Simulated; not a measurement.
The rhodium ion Rh2+, configuration [Kr] 4d7. Method: scalar-relativistic Kohn-Sham, exchange-only r2SCAN, spin-unpolarised, spherical densities, finite nucleus; meta-GGA in the generalised Kohn-Sham scheme; Fermi nuclear charge, rms radius 4.4945 fm; computed with a radial shooting solver on a logarithmic mesh with Libxc functionals.

Unscreened Slater integrals over Kohn-Sham orbitals (eV). Empty in this configuration: 5s.

\begin{tabular}{lr}
integral & value \\ \hline
F0(4d,4d) & 17.133 \\
F2(4d,4d) & 8.5176 \\
F4(4d,4d) & 5.5508 \\
F0(4d,4p) & 19.377 \\
F2(4d,4p) & 9.4874 \\
G1(4d,4p) & 11.876 \\
G3(4d,4p) & 7.2432 \\
F0(4d,4s) & 19.993 \\
G2(4d,4s) & 8.6497 \\
F0(4d,3d) & 23.334 \\
F2(4d,3d) & 4.3009 \\
F4(4d,3d) & 1.8599 \\
G0(4d,3d) & 1.3523 \\
G2(4d,3d) & 1.5430 \\
G4(4d,3d) & 1.1674 \\
F0(4d,5s) & 10.838 \\
G2(4d,5s) & 1.9428 \\
F0(4p,4p) & 22.718 \\
F2(4p,4p) & 11.949 \\
F0(4p,4s) & 23.723 \\
G1(4p,4s) & 16.128 \\
F0(4p,3d) & 29.440 \\
F2(4p,3d) & 6.8395 \\
G1(4p,3d) & 2.1549 \\
G3(4p,3d) & 2.0939 \\
F0(4p,5s) & 11.270 \\
G1(4p,5s) & 0.75852 \\
F0(4s,4s) & 24.891 \\
F0(4s,3d) & 31.731 \\
G2(4s,3d) & 2.5344 \\
F0(4s,5s) & 11.375 \\
G0(4s,5s) & 0.49708 \\
F0(3d,3d) & 66.842 \\
F2(3d,3d) & 33.171 \\
F4(3d,3d) & 21.132 \\
F0(3d,5s) & 12.080 \\
G2(3d,5s) & 0.26227 \\
F0(5s,5s) & 8.9849 \\
\end{tabular}

Derived for the open shells (J is the average intra-shell exchange parameter used in DFT+U). 4d: Racah B = F2/49 - 5 F4/441 = 0.1109 eV, C = 35 F4/441 = 0.4405 eV, C/B = 3.97, F4/F2 = 0.652, J = (F2 + F4)/14 = 1.005 eV.

Time and hardware: the calculation behind this needed 0.1 s of wall time on one thread of Intel Xeon Platinum 8488C. The host was shared with other jobs, which can slow a run.
